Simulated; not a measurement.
`[CH3][Ge]([CH3])([CH3])[F]` + HBr → `[CH3][Ge]([CH3])([CH3])[Br]` + H–F at 500 K and 1 bar (ligand exchange at a Ge–F bond).

Isolated molecules relaxed with PBE0-D4/def2-TZVP; ΔE leaves out vibrations. CBS: MP2 limit from def2 TZ/QZ plus the TZ coupled-cluster correction, frozen cores. This one scheme is used for every species. For Br, Ge outer-core shells are correlated without core-valence functions, which leaves a few kJ/mol of doubt a bond. Scalar relativity is left out up to krypton.

```json
{"species": "`[CH3][Ge]([CH3])([CH3])[F]`", "CCSD(T)/CBS energy (Eh)": "-2295.55701", "H − E (kJ/mol)": "352.1", "S (J/(mol·K))": "456.6"}
{"species": "HBr", "CCSD(T)/CBS energy (Eh)": "-2573.91920", "H − E (kJ/mol)": "30.5", "S (J/(mol·K))": "213.7"}
{"species": "`[CH3][Ge]([CH3])([CH3])[Br]`", "CCSD(T)/CBS energy (Eh)": "-4769.09095", "H − E (kJ/mol)": "351.2", "S (J/(mol·K))": "476.3"}
{"species": "H–F", "CCSD(T)/CBS energy (Eh)": "-100.39570", "H − E (kJ/mol)": "39.4", "S (J/(mol·K))": "188.7"}
```

H − E and S are ideal-gas, rigid-rotor, harmonic terms from PBE0-D4/def2-TZVP. 1 Eh = 2625.50 kJ/mol, R = 8.31446 J/(mol·K).

Task: By hand: ΔE, ΔH, ΔS and ΔG.

Result: ΔE = (-4769.09095) + (-100.39570) − (-2295.55701) − (-2573.91920) = -0.01044 Eh = -27.4 kJ/mol. Δ(H − E) = 351.2 + 39.4 − 352.1 − 30.5 = 8.0, so ΔH = -19.4 kJ/mol. ΔS = 476.3 + 188.7 − 456.6 − 213.7 = -5.3 J/(mol·K). ΔG = -19.4 − 500 × (-5.3)/1000 = -16.8 kJ/mol.

Task: By hand: the equilibrium constant, and the temperature at which ΔG would vanish if ΔH and ΔS stayed fixed.

Result: log₁₀ K = −ΔG/(RT ln 10) = 1.8. ΔG = 0 at ΔH/ΔS = 3660 K, far beyond where these terms or the molecules hold.

The number of gas molecules stays the same, so ΔS is small and ΔH decides. A doubt of 5 kJ/mol in ΔE shifts log₁₀ K by 0.5 here. These are equilibria of isolated gas molecules and say nothing of rates. Largest T1 diagnostic: 0.010 (customary marks: 0.02 for closed shells, 0.045 for open ones).

Wall-clock times of runs on species here (2 to 14 atoms): PBE0-D4/def2-TZVP relaxation (4 runs), 0.76 to 23 s each on 2 to 4 threads, plus one NVIDIA H100 GPU for one of the runs; PBE0-D4/def2-TZVP vibrational analysis (4 runs), 1.2 s to 3.9 min each on 2 to 4 threads, plus one NVIDIA H100 GPU for one of the runs. They ran on AMD EPYC 7R13 or Arm Neoverse V2 (where recorded). Some hosts and some GPUs were shared with other jobs. The program was a development build.
